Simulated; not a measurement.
Molecular dynamics of F$_{3}$GeH$_{3}$

Input file:

```yaml
crystal:
  periodic: [false, false, false]
  atoms:
    - { symbol: Ge, position_ang: [-0.264563, -0.064857, -0.066282] }
    - { symbol: F, position_ang: [-0.208729, -0.807597, 1.755135] }
    - { symbol: F, position_ang: [1.304099, 0.548257, 0.11785] }
    - { symbol: F, position_ang: [-0.880095, 1.060801, -1.214991] }
    - { symbol: H, position_ang: [-0.493554, -1.407754, -0.696276] }
    - { symbol: H, position_ang: [-1.430722, 0.697837, 1.006981] }
    - { symbol: H, position_ang: [-1.034936, 0.089213, 1.604582] }
basis:
  gaussian: { orbitals: def2-SVP }
hamiltonian:
  xc: hf
md:
  timestep: 0.5
  n_steps: 200
  ensemble: nve
  temperature: 300.0
  initial_velocities: maxwell_boltzmann
  seed: 10921
```

Launched with:

```bash
$ dft run input.yaml --threads 1 --pin off --max-ram 2048MiB --backend cpu --events-out ev --progress --plain --runs-dir out
```

It starts at the highest image of a converged band. Of that band: Neighbouring images differ by up to 1.9 eV, so the band resolves the path poorly. A vibrational analysis at the climbing image gives one clearly imaginary mode, 1583i cm⁻¹: a first-order saddle point.

Output, in part (one step line in 4, the closing report, with atoms numbered from 0):

```
md step     0: t =     0.00 fs  T =   300.0 K  F+E_penalty+E_count = -64624.38548056 eV  E_kin = 0.193890 eV  conserved = -64624.19159056 eV  (33 SCF iters)
md step     4: t =     2.00 fs  T =   269.8 K  F+E_penalty+E_count = -64624.36579807 eV  E_kin = 0.174365 eV  conserved = -64624.19143301 eV  (36 SCF iters)
md step     8: t =     4.00 fs  T =   229.4 K  F+E_penalty+E_count = -64624.33953649 eV  E_kin = 0.148229 eV  conserved = -64624.19130707 eV  (36 SCF iters)
md step    12: t =     6.00 fs  T =   219.8 K  F+E_penalty+E_count = -64624.33349316 eV  E_kin = 0.142076 eV  conserved = -64624.19141753 eV  (36 SCF iters)
md step    16: t =     8.00 fs  T =   214.0 K  F+E_penalty+E_count = -64624.32968709 eV  E_kin = 0.138331 eV  conserved = -64624.19135584 eV  (35 SCF iters)
md step    20: t =    10.00 fs  T =   231.2 K  F+E_penalty+E_count = -64624.34062971 eV  E_kin = 0.149400 eV  conserved = -64624.19123002 eV  (35 SCF iters)
md step    24: t =    12.00 fs  T =   308.1 K  F+E_penalty+E_count = -64624.39053059 eV  E_kin = 0.199129 eV  conserved = -64624.19140124 eV  (35 SCF iters)
md step    28: t =    14.00 fs  T =   419.8 K  F+E_penalty+E_count = -64624.46254947 eV  E_kin = 0.271341 eV  conserved = -64624.19120871 eV  (36 SCF iters)
md step    32: t =    16.00 fs  T =   620.5 K  F+E_penalty+E_count = -64624.59248877 eV  E_kin = 0.401053 eV  conserved = -64624.19143551 eV  (35 SCF iters)
md step    36: t =    18.00 fs  T =   878.1 K  F+E_penalty+E_count = -64624.75874790 eV  E_kin = 0.567526 eV  conserved = -64624.19122181 eV  (36 SCF iters)
md step    40: t =    20.00 fs  T =  1215.1 K  F+E_penalty+E_count = -64624.97699250 eV  E_kin = 0.785341 eV  conserved = -64624.19165102 eV  (35 SCF iters)
md step    44: t =    22.00 fs  T =  1550.8 K  F+E_penalty+E_count = -64625.19354336 eV  E_kin = 1.002304 eV  conserved = -64624.19123905 eV  (36 SCF iters)
md step    48: t =    24.00 fs  T =  1936.5 K  F+E_penalty+E_count = -64625.44320816 eV  E_kin = 1.251529 eV  conserved = -64624.19167875 eV  (35 SCF iters)
md step    52: t =    26.00 fs  T =  2318.3 K  F+E_penalty+E_count = -64625.68980158 eV  E_kin = 1.498343 eV  conserved = -64624.19145836 eV  (36 SCF iters)
md step    56: t =    28.00 fs  T =  2691.6 K  F+E_penalty+E_count = -64625.93161051 eV  E_kin = 1.739564 eV  conserved = -64624.19204673 eV  (35 SCF iters)
md step    60: t =    30.00 fs  T =  2932.5 K  F+E_penalty+E_count = -64626.08725761 eV  E_kin = 1.895276 eV  conserved = -64624.19198119 eV  (35 SCF iters)
md step    64: t =    32.00 fs  T =  3012.6 K  F+E_penalty+E_count = -64626.13926425 eV  E_kin = 1.947025 eV  conserved = -64624.19223935 eV  (35 SCF iters)
md step    68: t =    34.00 fs  T =  2879.8 K  F+E_penalty+E_count = -64626.05348330 eV  E_kin = 1.861192 eV  conserved = -64624.19229095 eV  (35 SCF iters)
md step    72: t =    36.00 fs  T =  2573.9 K  F+E_penalty+E_count = -64625.85496400 eV  E_kin = 1.663502 eV  conserved = -64624.19146236 eV  (34 SCF iters)
md step    76: t =    38.00 fs  T =  2367.1 K  F+E_penalty+E_count = -64625.72091455 eV  E_kin = 1.529861 eV  conserved = -64624.19105309 eV  (35 SCF iters)
md step    80: t =    40.00 fs  T =  2496.0 K  F+E_penalty+E_count = -64625.80385456 eV  E_kin = 1.613181 eV  conserved = -64624.19067399 eV  (35 SCF iters)
md step    84: t =    42.00 fs  T =  3004.4 K  F+E_penalty+E_count = -64626.13362757 eV  E_kin = 1.941736 eV  conserved = -64624.19189133 eV  (33 SCF iters)
md step    88: t =    44.00 fs  T =  3552.5 K  F+E_penalty+E_count = -64626.48809065 eV  E_kin = 2.296013 eV  conserved = -64624.19207780 eV  (33 SCF iters)
md step    92: t =    46.00 fs  T =  3936.1 K  F+E_penalty+E_count = -64626.73649388 eV  E_kin = 2.543911 eV  conserved = -64624.19258257 eV  (34 SCF iters)
md step    96: t =    48.00 fs  T =  4026.2 K  F+E_penalty+E_count = -64626.79427025 eV  E_kin = 2.602103 eV  conserved = -64624.19216733 eV  (34 SCF iters)
md step   100: t =    50.00 fs  T =  3898.9 K  F+E_penalty+E_count = -64626.71181247 eV  E_kin = 2.519850 eV  conserved = -64624.19196256 eV  (35 SCF iters)
md step   104: t =    52.00 fs  T =  3647.5 K  F+E_penalty+E_count = -64626.54909011 eV  E_kin = 2.357371 eV  conserved = -64624.19171899 eV  (35 SCF iters)
md step   108: t =    54.00 fs  T =  3359.0 K  F+E_penalty+E_count = -64626.36240738 eV  E_kin = 2.170946 eV  conserved = -64624.19146115 eV  (37 SCF iters)
md step   112: t =    56.00 fs  T =  3089.9 K  F+E_penalty+E_count = -64626.18867492 eV  E_kin = 1.997016 eV  conserved = -64624.19165942 eV  (36 SCF iters)
md step   116: t =    58.00 fs  T =  2831.8 K  F+E_penalty+E_count = -64626.02134253 eV  E_kin = 1.830198 eV  conserved = -64624.19114446 eV  (36 SCF iters)
md step   120: t =    60.00 fs  T =  2671.3 K  F+E_penalty+E_count = -64625.91808856 eV  E_kin = 1.726486 eV  conserved = -64624.19160276 eV  (37 SCF iters)
md step   124: t =    62.00 fs  T =  2560.8 K  F+E_penalty+E_count = -64625.84625199 eV  E_kin = 1.655030 eV  conserved = -64624.19122191 eV  (36 SCF iters)
md step   128: t =    64.00 fs  T =  2549.0 K  F+E_penalty+E_count = -64625.83893426 eV  E_kin = 1.647394 eV  conserved = -64624.19154068 eV  (27 SCF iters)
md step   132: t =    66.00 fs  T =  2604.2 K  F+E_penalty+E_count = -64625.87432204 eV  E_kin = 1.683105 eV  conserved = -64624.19121748 eV  (27 SCF iters)
md step   136: t =    68.00 fs  T =  2760.0 K  F+E_penalty+E_count = -64625.97530614 eV  E_kin = 1.783785 eV  conserved = -64624.19152112 eV  (37 SCF iters)
md step   140: t =    70.00 fs  T =  2951.6 K  F+E_penalty+E_count = -64626.09929996 eV  E_kin = 1.907612 eV  conserved = -64624.19168795 eV  (36 SCF iters)
md step   144: t =    72.00 fs  T =  3134.8 K  F+E_penalty+E_count = -64626.21779857 eV  E_kin = 2.026046 eV  conserved = -64624.19175268 eV  (35 SCF iters)
md step   148: t =    74.00 fs  T =  3261.4 K  F+E_penalty+E_count = -64626.30015942 eV  E_kin = 2.107826 eV  conserved = -64624.19233349 eV  (34 SCF iters)
md step   152: t =    76.00 fs  T =  3197.7 K  F+E_penalty+E_count = -64626.25895544 eV  E_kin = 2.066655 eV  conserved = -64624.19230023 eV  (35 SCF iters)
md step   156: t =    78.00 fs  T =  2902.8 K  F+E_penalty+E_count = -64626.06874918 eV  E_kin = 1.876070 eV  conserved = -64624.19267929 eV  (36 SCF iters)
md step   160: t =    80.00 fs  T =  2362.3 K  F+E_penalty+E_count = -64625.71846822 eV  E_kin = 1.526722 eV  conserved = -64624.19174594 eV  (35 SCF iters)
md step   164: t =    82.00 fs  T =  1839.4 K  F+E_penalty+E_count = -64625.38012678 eV  E_kin = 1.188807 eV  conserved = -64624.19131945 eV  (35 SCF iters)
md step   168: t =    84.00 fs  T =  1609.6 K  F+E_penalty+E_count = -64625.23079155 eV  E_kin = 1.040291 eV  conserved = -64624.19050012 eV  (36 SCF iters)
md step   172: t =    86.00 fs  T =  1890.3 K  F+E_penalty+E_count = -64625.41300892 eV  E_kin = 1.221730 eV  conserved = -64624.19127894 eV  (35 SCF iters)
md step   176: t =    88.00 fs  T =  2459.4 K  F+E_penalty+E_count = -64625.78163239 eV  E_kin = 1.589481 eV  conserved = -64624.19215104 eV  (34 SCF iters)
md step   180: t =    90.00 fs  T =  2963.9 K  F+E_penalty+E_count = -64626.10812435 eV  E_kin = 1.915586 eV  conserved = -64624.19253786 eV  (35 SCF iters)
md step   184: t =    92.00 fs  T =  3212.8 K  F+E_penalty+E_count = -64626.26898100 eV  E_kin = 2.076449 eV  conserved = -64624.19253197 eV  (34 SCF iters)
md step   188: t =    94.00 fs  T =  3200.7 K  F+E_penalty+E_count = -64626.26056512 eV  E_kin = 2.068621 eV  conserved = -64624.19194400 eV  (35 SCF iters)
md step   192: t =    96.00 fs  T =  3046.9 K  F+E_penalty+E_count = -64626.16129149 eV  E_kin = 1.969196 eV  conserved = -64624.19209560 eV  (35 SCF iters)
md step   196: t =    98.00 fs  T =  2794.7 K  F+E_penalty+E_count = -64625.99757193 eV  E_kin = 1.806206 eV  conserved = -64624.19136635 eV  (37 SCF iters)
md step   200: t =   100.00 fs  T =  2595.2 K  F+E_penalty+E_count = -64625.86890602 eV  E_kin = 1.677308 eV  conserved = -64624.19159828 eV  (35 SCF iters)
Total energy: -64625.86890602 eV, -2374.9568773091 hartree
Atom 0 at     0.034932    -0.190710    -0.143161 Å, force    -3.905865    -1.161417     3.672018 eV/Å
Atom 1 at    -0.754088    -0.776941     1.512004 Å, force     2.633435     1.208491    -3.650900 eV/Å
Atom 2 at     1.541771     0.520665    -0.236980 Å, force     0.670773     0.922578     0.752432 eV/Å
Atom 3 at    -1.227547     0.950907    -0.375309 Å, force     1.126161    -0.401939    -0.452190 eV/Å
Atom 4 at     0.257891    -1.331637    -1.056987 Å, force    -0.524523    -0.567755    -0.321289 eV/Å
Atom 5 at    -6.193615     5.621930     2.228718 Å, force     0.003592    -0.026747     0.023529 eV/Å
Atom 6 at    -6.255324     6.170664     1.727099 Å, force    -0.003573     0.026789    -0.023600 eV/Å
Dipole moment:     0.292715    -0.289638    -0.503868 e Å
```

All steps were run. The conserved energy stayed within 0.16 meV per atom of its start (net change -0.001 meV per atom), so the integration is sound. The kinetic energy rose, since the run started high on the potential surface and went downhill. It ends in pieces (F3GeH + H2), so much of that is their flight and rotation, not heat. A run of 0.1 ps of so small a system gives no equilibrium averages. The orbitals stay closed-shell, which can raise the energy where a bond breaks towards radicals; this wasn't checked here.

Between its relaxed ends the band would form Ge1–H6, F2–H7 and break Ge1–F2, H6–H7. These pairs go: Ge1–H6 1.76 → 8.84 Å, F2–H7 1.23 → 8.86 Å, Ge1–F2 1.97 → 1.93 Å, H6–H7 0.94 → 0.75 Å. In the last frame they stand as before the step (other bonds may differ from the relaxed reactants and products). Also parted: Ge1–H7 1.85 → 9.14 Å. It ends as F3GeH + H2. Pairs count as bonded within 1.25 times the sum of covalent radii (0.12 Å more for H–H).

Last frame:

```xyz
7
Properties=species:S:1:pos:R:3
Ge 0.035 -0.191 -0.143
F -0.754 -0.777 1.512
F 1.542 0.521 -0.237
F -1.228 0.951 -0.375
H 0.258 -1.332 -1.057
H -6.194 5.622 2.229
H -6.255 6.171 1.727
```

Run time: 5.5 min on 1 thread of Arm Neoverse V2, with other jobs on the host, peak memory 0.17 GiB.
